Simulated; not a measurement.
All-electron atom: Fl in [Rn] 5f14 6d10 7s2 7p2 (a chosen configuration; the ground configuration is not known). All-electron calculation, Dirac Kohn-Sham, PBE, spin-unpolarised, spherical densities, finite nucleus; open shells fill j = l - 1/2 first; Fermi nuclear charge, rms radius 6.1 fm (estimated from 0.836 A^(1/3) + 0.57 fm). Program: a radial shooting solver on a logarithmic mesh with Libxc functionals.

Radial electron density D(r) = 4 pi r^2 rho(r):

```
   r/bohr * D(r) (the largest magnitude, 237, reaches the edge; | marks zero)
 0.001012 |                   *
 0.001197 |                      *
 0.001404 |                         *
 0.001661 |                             *
 0.001965 |                                 *
 0.002325 |                                     *
 0.002728 |                                        *
 0.003227 |                                            *
 0.003817 |                                              *
 0.004516 |                                                *
 0.005299 |                                                *
 0.006268 |                                                *
 0.007415 |                                              *
 0.008772 |                                            *
  0.01029 |                                         *
  0.01218 |                                        *
   0.0144 |                                        *
  0.01704 |                                          *
  0.02016 |                                              *
  0.02365 |                                                  *
  0.02798 |                                                     *
   0.0331 |                                                    *
  0.03916 |                                                 *
  0.04595 |                                             *
  0.05436 |                                            *
   0.0643 |                                               *
  0.07606 |                                                    *
  0.08926 |                                                      *
   0.1056 |                                                 *
   0.1249 |                                          *
   0.1478 |                                      *
   0.1734 |                                        *
   0.2051 |                                          *
   0.2426 |                                      *
    0.287 |                            *
   0.3368 |                   *
   0.3984 |                 *
   0.4713 |                 *
   0.5575 |                *
   0.6595 |            *
    0.774 |         *
   0.9156 |      *
    1.083 |    *
    1.281 |   *
    1.503 |  *
    1.779 | *
    2.104 |*
    2.489 |*
    2.921 *
    3.455 *
    4.087 *
    4.835 *
    5.673 *
    6.711 *
    7.939 *
    9.391 *
```

D(r) has 5 maxima, at r = 0.00530, 0.0298, 0.0864, 0.205, 0.471 bohr, and minima at 0.0131, 0.0522, 0.149, 0.402 bohr, inside which lie 2.29, 10.47, 30.23, 63.75 electrons.

Run time: the run behind this took 0.3 s of wall time on one thread of Arm Neoverse N1. The host was shared, so the time is rough.
